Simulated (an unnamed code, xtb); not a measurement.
Breaking the B1–H2 bond in BH5O (SMILES B.O) (multiplicity 1 held, fragments rigid). Energies count from the point at 1.199 Å.
Geometry at that point (charge 0, multiplicity 1):
```xyz
7

B      0.875     0.071     0.378
H      1.255    -1.067     0.382
H      1.392     0.792    -0.436
H      0.662     0.564     1.450
O     -0.731    -0.114    -0.232
H     -0.689    -0.489    -1.122
H     -1.143     0.757    -0.306
```

```tsv
level	energy at R = 3.838 Å (eV)	cost
GFN2-xTB	5.017	-
R-HF/cc-pVDZ	6.881	-
U-HF/cc-pVDZ	3.762	-
U-MP2/cc-pVDZ	4.476	-
R-SCS-MP2/cc-pVDZ	5.945	-
U-SCS-MP2/cc-pVDZ	4.575	-
R-CCSD/cc-pVDZ	4.927	-
U-CCSD/cc-pVDZ	4.583	-
U-CCSD(T)/cc-pVDZ	4.594	-
R-CCSDT/cc-pVDZ	4.579	-
CASSCF(2,2)/cc-pVDZ	4.118	-
SC-NEVPT2 on CASSCF(2,2)/cc-pVDZ	4.421	×1
FIC-MRCISD on CASSCF(2,2)/cc-pVDZ	4.499	-
FIC-MRCISD+Q on CASSCF(2,2)/cc-pVDZ	4.557	×1
```

The rows run from 3.762 (U-HF/cc-pVDZ) to 6.881 eV (R-HF/cc-pVDZ). In cc-pVDZ the value moves U-HF 3.762, U-MP2 4.476, U-CCSD 4.583, U-CCSD(T) 4.594, a shift of 0.832 from U-HF to U-CCSD(T). R-CCSD ends too high (4.927 eV, against 4.579 for R-CCSDT and 4.557 for FIC-MRCISD+Q), as do R-HF and R-SCS-MP2: this is a failure of these methods on a closed-shell reference at a stretched bond, not the bond's true energy.

Restricted levels (R-, RO-) in cc, def2 and unpolarised 6-31G sets keep to the state of the molecule at rest. Unrestricted levels (U-) break spin symmetry where that is lower. Active spaces are followed from a long bond inwards. Levels need not reach the same state.

Cores are frozen in the correlated methods.

Doubts at one or more of the structures used: a restricted determinant that unrestricted orbitals would lower (R-HF/cc-pVDZ, R-SCS-MP2/cc-pVDZ, R-CCSD/cc-pVDZ, R-CCSDT/cc-pVDZ); a spin-contaminated determinant (U-HF/cc-pVDZ, U-MP2/cc-pVDZ, U-SCS-MP2/cc-pVDZ, U-CCSD/cc-pVDZ, U-CCSD(T)/cc-pVDZ); other coupled-cluster roots lie near (R-CCSD/cc-pVDZ, R-CCSDT/cc-pVDZ); T1 above 0.05 (R-CCSD/cc-pVDZ, R-CCSDT/cc-pVDZ).

The values were computed with the unnamed code (Gaussian basis) for Hartree–Fock, density functionals and correlated methods; xtb for the GFN methods. Each number belongs to the level named beside it. The GFN methods have no spin term and hold the electronic entropy of 300 K.

Costs are rough ratios of core time to FIC-NEVPT4(SD) on CASSCF(2,2)/cc-pVDZ (about 1.2 s over the structures, on one shared machine); a dash marks a level with no comparable run of its own.

The unnamed code is a first-principles code.
